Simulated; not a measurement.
The numbers below are computed, except where a source is named.
The mean radii <r> (bohr) of the occupied orbitals of an atom or ion are listed with their occupations. Code: a radial shooting solver on a logarithmic mesh with Libxc functionals. Model: scalar-relativistic Kohn-Sham, LDA (Slater exchange, VWN5 correlation), spin-polarised, spherical densities, finite nucleus; Fermi nuclear charge, rms radius of each element as measured or else 0.836 A^(1/3) + 0.57 fm.

orbital  occ.      <r>
1s down     1  0.01281
1s up       1  0.01281
2s up       1  0.05372
2s down     1  0.05372
2p up       3  0.05063
2p down     3  0.05063
3s up       1   0.1385
3s down     1   0.1385
3p up       3   0.1435
3p down     3   0.1435
3d up       5   0.1307
3d down     5   0.1307
4s up       1   0.2949
4s down     1   0.2950
4p up       3   0.3172
4p down     3   0.3173
4d up       5   0.3244
4d down     5   0.3245
4f up       7   0.3094
4f down     6   0.3095

Name the element and its charge. Open shells, if any, are filled with parallel spins first.

Answer. Z = 96, curium, charge +37: Cm37+ in [Kr] 4d10 4f13. The 1s radius gives Z: for a bare nucleus <r> = (2 gamma + 1)/(2Z) with gamma = sqrt(1 - (Z/c)^2), 0.01264 bohr for Z = 96, and screening makes it slightly larger (0.01281 here). The occupations add up to 59, and the charge is Z minus that.

The run behind this took 0.19 s of wall time on one thread (processor not recorded).
